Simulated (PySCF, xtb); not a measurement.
In(F)2(Cl)(NH3) (ClF2H3InN), SMILES N.[F][In]([F])[Cl] (of its parts, which are bonded in the computed structure), neutral, multiplicity 1.

Harmonic wavenumbers (cm⁻¹) from GFN2-xTB in xtb at its own minimum, in rising order: 42, 57, 80, 95, 131, 146, 264, 296, 343, 346, 453, 492, 1157, 1448, 1466, 3358, 3364, 3406.

### Question
What does PBE-D3(BJ)/def2-SVP (PySCF) give at its own minimum? (An estimate is asked for; the answer gives what the named calculation found.)

### Answer
47, 55, 97, 118, 133, 155, 337, 353, 557, 559, 573, 597, 1105, 1565, 1572, 3382, 3514, 3521. Paired by order, the mean absolute difference is 78 cm⁻¹ and the zero-point energies are 24.2 and 26.1 kcal/mol.
